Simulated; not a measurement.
H2BFN, SMILES `N[B-]F` (charge -1, multiplicity 3).

Cartesian coordinates (Å):
SMILES: N[B-]F
```xyz
5

N     -0.5203     0.0832     0.0199
B      0.8101     0.3809     0.2185
F      1.8394    -0.4082    -0.1254
H     -1.2743     0.7132     0.2969
H     -0.8549    -0.7691    -0.4099
```
Charge -1, spin multiplicity 3.

Problem. Give the CASSCF energy, the corrected energy and the weight of the reference for the program with frozen-core fic-MRCISD+Q@CASSCF(2e,2o)/aug-cc-pVTZ // B3LYP-D3(BJ)/def2-TZVPD.

Solution. 
```json
{
 "CASSCF energy": "-179.8284 Ha",
 "corrected_energy": "-180.3968 Ha",
 "weight_of_the_reference": "0.900"
}
```
